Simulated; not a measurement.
The numbers below are computed, except where a source is named.
All-electron atom: Rg I in [Rn] 5f14 6d10 7s1 (a chosen configuration; the ground configuration is not known).

Code: a radial shooting solver on a logarithmic mesh with Libxc functionals. Model: non-relativistic Kohn-Sham, LDA (Slater exchange, Perdew-Wang correlation), spin-unpolarised, spherical densities, point nucleus; relativity is left out, which matters for an element this heavy.

Energy parts (eV):
part                       energy
total                 -1090334.12
kinetic                1090088.77
electron-nucleus      -2585551.38
Hartree                 420899.65
exchange-correlation    -15771.17

Orbitals (lengths in bohr, moments of r in powers of bohr; r(max) is where P^2 peaks; r(90%) holds 90 % of the orbital's charge):
| orbital | occ. | eigenvalue (eV) | <r^4> | r(max) | r(90%) | <r^2> |
|---|---|---|---|---|---|---|
| 1s | 2 | -148275.0 | 1.539e-07 | 0.009044 | 0.0242 | 0.0002474 |
| 2s | 2 | -26720.54 | 0.00002336 | 0.04869 | 0.0865 | 0.003746 |
| 2p | 6 | -26016.96 | 0.00001431 | 0.03758 | 0.0766 | 0.002736 |
| 3s | 2 | -7171.612 | 0.0007088 | 0.1301 | 0.202 | 0.02194 |
| 3p | 6 | -6811.619 | 0.0006031 | 0.1214 | 0.194 | 0.01983 |
| 3d | 10 | -6136.344 | 0.0003702 | 0.09384 | 0.173 | 0.01475 |
| 4s | 2 | -2005.836 | 0.01200 | 0.2771 | 0.407 | 0.09255 |
| 4p | 6 | -1828.586 | 0.01187 | 0.2725 | 0.407 | 0.09117 |
| 4d | 10 | -1494.621 | 0.01122 | 0.2582 | 0.403 | 0.08658 |
| 4f | 14 | -1023.660 | 0.009061 | 0.2115 | 0.384 | 0.07380 |
| 5s | 2 | -479.9467 | 0.1716 | 0.5427 | 0.788 | 0.3525 |
| 5p | 6 | -402.7057 | 0.1930 | 0.5510 | 0.813 | 0.3711 |
| 5d | 10 | -262.2566 | 0.2551 | 0.5689 | 0.874 | 0.4183 |
| 5f | 14 | -83.1945 | 0.5287 | 0.6079 | 1.05 | 0.5659 |
| 6s | 2 | -71.8302 | 3.544 | 1.100 | 1.68 | 1.578 |
| 6p | 6 | -46.7658 | 5.285 | 1.171 | 1.86 | 1.893 |
| 6d | 10 | -8.8173 | 25.63 | 1.418 | 2.73 | 3.723 |
| 7s | 1 | -4.0269 | 372.9 | 2.951 | 5.42 | 14.98 |

The highest occupied level is 7s at -4.027 eV. The electron density at the nucleus is 9.922e+05 e/bohr^3. Virial ratio -V/T = 2.00023.

The run behind this took 0.16 s (wall time) on one thread (processor not recorded).
